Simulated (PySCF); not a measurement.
Intended: CHN, charge +1, doublet, geometry from GFN2-xTB (a state made from the parent by changing its charge; the spin is typed, not shown lowest), CASSCF(5,7)/6-31G (PySCF).

Here is a job for PySCF.
```python
from pyscf import gto, scf, mcscf
import numpy

mol = gto.Mole()
mol.atom = '''
    C    -0.000000   -0.000000   -0.483127
    N     0.000000    0.000000    0.641659
    H    -0.000000   -0.000000   -1.592853
'''
mol.basis = '6-31g'
mol.charge = 1
mol.spin = 1
mol.verbose = 4
mol.build()

mf = scf.ROHF(mol)
mf.kernel()
mc = mcscf.CASSCF(mf, 7, 5)
mc.fix_spin_(ss=0.75)
mc.max_cycle_macro = 1
mc.kernel()
occ = numpy.linalg.eigvalsh(mc.fcisolver.make_rdm1(mc.ci, mc.ncas, mc.nelecas))[::-1]
ss = mc.fcisolver.spin_square(mc.ci, mc.ncas, mc.nelecas)[0]
print('natural occupations', occ.round(4), ' <S^2>', round(ss, 4))
```

The log (banner, timings and long lists left out):

```
max_cycle_macro = 1
max_cycle_micro = 4
conv_tol = 1e-07
conv_tol_grad = None
orbital rotation max_stepsize = 0.02
orbital rotation threshold for CI restart = 0.01
augmented hessian ah_max_cycle = 30
augmented hessian ah_conv_tol = 1e-12
augmented hessian ah_linear dependence = 1e-14
augmented hessian ah_level shift = 1e-08
augmented hessian ah_start_tol = 2.5
augmented hessian ah_start_cycle = 3
augmented hessian ah_grad_trust_region = 3
kf_trust_region = 3
kf_interval = 4
ci_response_space = 4
ci_grad_trust_region = 3
with_dep4 0
natorb = False
canonicalization = True
sorting_mo_energy = False
ao2mo_level = 2
internal_rotation = False
******** <class 'pyscf.fci.addons.SpinPenaltyFCISolver'> ********
max. cycles = 50
conv_tol = 1e-08
davidson only = True
linear dependence = 1e-12
level shift = 0.001
max iter space = 12
nroots = 1
pspace_size = 400
spin = None
CASCI E = -92.4066332393987  S^2 = 0.7500000
Set conv_tol_grad to 0.000316228
macro iter   1 ( 21 JK    4 micro), CASSCF E = -92.4329461909898  dE = -2.63129516e-02  S^2 = 0.7500000
               |grad[o]|=0.0464  |grad[c]|=0.0383  |ddm|=0.0515  |maxRot[o]|=0.266
1-step CASSCF not converged,   1 macro ( 21 JK   4 micro) steps
CASSCF canonicalization
Density matrix diagonal elements [1.97183859e+00 1.93129101e+00 9.84703322e-01 7.12756919e-02
 3.33880961e-02 6.54959457e-03 9.53694776e-04]
CASSCF energy = -92.4329461909898
CASCI E = -92.4329461909898  E(CI) = -10.0628173203241  S^2 = 0.7500000
natural occupations [1.9725e+00 1.9313e+00 9.8480e-01 7.1300e-02 3.3300e-02 6.4000e-03
 5.0000e-04]  <S^2> 0.75
```

What went wrong, and how is it mended?

max_cycle_macro is too small. The run doesn't converge: `1-step CASSCF not converged,   1 macro ( 21 JK   4 micro) steps`. Mend: leave the default.
```diff
 mc.fix_spin_(ss=0.75)
-mc.max_cycle_macro = 1
 mc.kernel()
```
The mended run converges to -92.45645 Eh.
